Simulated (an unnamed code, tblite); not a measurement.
Cost and result up the ladder for diborane 1,1-di Me (C₂H₁₀B₂) (14 atoms). Charge 0, multiplicity 1. Geometry: PBE0-D4/def2-SVP.

```xyz
14

B     0.009   -0.063    0.011
C     1.462   -0.600    0.326
C    -1.233   -1.041   -0.046
H    -0.279    1.008    0.820
B    -0.236    1.687   -0.288
H     0.715    2.427   -0.242
H    -1.346    2.090   -0.529
H     0.037    0.722   -1.115
H     1.757   -1.355   -0.423
H     1.472   -1.119    1.299
H     2.237    0.180    0.347
H    -1.349   -1.561    0.919
H    -1.060   -1.829   -0.797
H    -2.186   -0.546   -0.283
```

The unnamed code on 4 threads of Arm Neoverse V2 on a shared host; xTB runs through tblite. Times are rough, summed over both states, and most runs start from the orbitals of an earlier one. PBE0-D4/def2-TZVP serves as the yardstick here, not as an exact answer. The other state is a doublet.

The xTB rows come from tblite.

Raw xTB energies of ions are shifted by several eV.

```json
{"level": "GFN2-xTB", "functions": "26"}
{"level": "GFN1-xTB", "functions": "36"}
{"level": "PBE-D4/def2-TZVP (with forces)", "functions": "184", "wall time": "3.2 s"}
{"level": "PBE0-D4/def2-TZVP", "functions": "184", "wall time": "3.6 s"}
{"level": "r2SCAN-D4/def2-TZVP", "functions": "184", "wall time": "5.7 s"}
```

**Question.** Estimate what each level gives for the vertical IE (eV).

**Answer.** 
```json
{"level": "GFN2-xTB", "vertical IE (eV)": "13.74", "difference from PBE0-D4/def2-TZVP (eV)": "2.82"}
{"level": "GFN1-xTB", "vertical IE (eV)": "15.19", "difference from PBE0-D4/def2-TZVP (eV)": "4.28"}
{"level": "PBE-D4/def2-TZVP (with forces)", "vertical IE (eV)": "10.48", "difference from PBE0-D4/def2-TZVP (eV)": "-0.44"}
{"level": "PBE0-D4/def2-TZVP", "vertical IE (eV)": "10.92", "difference from PBE0-D4/def2-TZVP (eV)": "0.00"}
{"level": "r2SCAN-D4/def2-TZVP", "vertical IE (eV)": "10.63", "difference from PBE0-D4/def2-TZVP (eV)": "-0.28"}
```
